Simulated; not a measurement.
All-electron atom: No I in [Rn] 5f14 7s2 (the NIST ground configuration). Method: Dirac Kohn-Sham, B86b exchange with PBE correlation, spin-unpolarised, spherical densities, finite nucleus; Fermi nuclear charge, rms radius 5.9 fm (estimated from 0.836 A^(1/3) + 0.57 fm); computed with a radial shooting solver on a logarithmic mesh with Libxc functionals.

Spin-orbit splittings of the eigenvalues, e(l+1/2) - e(l-1/2), with zeta = 2 splitting/(2l+1) and mean radii in bohr:

shell,occ.,splitting (eV),zeta (eV),<r> j=l-1/2,<r> j=l+1/2
2p,6,6487,4325,0.03804,0.04974
3p,6,1534,1023,0.1168,0.1377
3d,10,290.1,116.0,0.1180,0.1240
4p,6,420.2,280.1,0.2665,0.3060
4d,10,73.70,29.48,0.2991,0.3103
4f,14,20.71,5.919,0.2921,0.2974
5p,6,110.6,73.71,0.5612,0.6438
5d,10,16.22,6.487,0.7007,0.7288
5f,14,2.331,0.6659,1.039,1.088
6p,6,16.45,10.96,1.349,1.656

The run behind this needed 0.23 s on one thread (processor not recorded).
